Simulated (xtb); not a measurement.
xtb input:

```bash
xtb mol.xyz --gfn 2 --sp --chrg -1 --uhf 1
```
mol.xyz:
```
3

Se    -0.00000000    -0.00000000    -1.69647763
C      0.00000000     0.00000000     0.00000000
Se     0.00000000     0.00000000     1.69647763
```

Question: What final total energy does it print?

Answer: -8.67140 Eh (GFN2-xTB).
